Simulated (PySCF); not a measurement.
# Level dependence for SMILES [CH3][Cd][CH3], C₂H₆Cd

Cartesian coordinates in Å; atom numbers follow the order of the lines, from 1:
```xyz
9

Cd    0.0232    0.0179   -0.0001
C    -0.0024   -0.0144    2.2126
H    -0.4380    0.9017    2.6128
H     1.0053   -0.1100    2.6178
H    -0.5929   -0.8555    2.5791
C     0.0051    0.0167   -2.2125
H    -1.0183    0.0158   -2.5899
H     0.5081   -0.8675   -2.6054
H     0.5097    0.8952   -2.6145
```

Two-component X2C with spin–orbit coupling, PySCF, GFN2-xTB geometry. At PBE0/x2c-SVPall-2c (x2c-SVPall-2c with free s on Cd), spin–orbit X2C, in dichloromethane: σ(Cd, atom 1), ppm = 4045; σ(C2), ppm = 192.0; Vzz(Cd, atom 1), au = -5.375.

Q: How do these values move with PBE0/x2c-SVPall-2c (x2c-SVPall-2c with free s on Cd), spin–orbit X2C, in water; PBE0/x2c-SVPall-2c (x2c-SVPall-2c with free s on Cd), spin–orbit X2C?

A: 
```
                                                                         level  σ(Cd, atom 1), ppm  σ(C2), ppm  Vzz(Cd, atom 1), au  basis functions
PBE0/x2c-SVPall-2c (x2c-SVPall-2c with free s on Cd), spin–orbit X2C, in water                4064       193.0               -5.331              140
          PBE0/x2c-SVPall-2c (x2c-SVPall-2c with free s on Cd), spin–orbit X2C                3937       186.1               -5.606              140
```

σ(Cd, atom 1), ppm: from 3937 (PBE0/x2c-SVPall-2c (x2c-SVPall-2c with free s on Cd), spin–orbit X2C) to 4064 (PBE0/x2c-SVPall-2c (x2c-SVPall-2c with free s on Cd), spin–orbit X2C, in water). σ(C2), ppm: from 186.1 (PBE0/x2c-SVPall-2c (x2c-SVPall-2c with free s on Cd), spin–orbit X2C) to 193.0 (PBE0/x2c-SVPall-2c (x2c-SVPall-2c with free s on Cd), spin–orbit X2C, in water). Vzz(Cd, atom 1), au: from -5.606 (PBE0/x2c-SVPall-2c (x2c-SVPall-2c with free s on Cd), spin–orbit X2C) to -5.331 (PBE0/x2c-SVPall-2c (x2c-SVPall-2c with free s on Cd), spin–orbit X2C, in water).

Run times: 3 timed runs behind this (inputs of 9 atoms) needed 39 to 40 s of wall time each, on one thread of Arm Neoverse V2. The hosts were shared, so the times are rough.
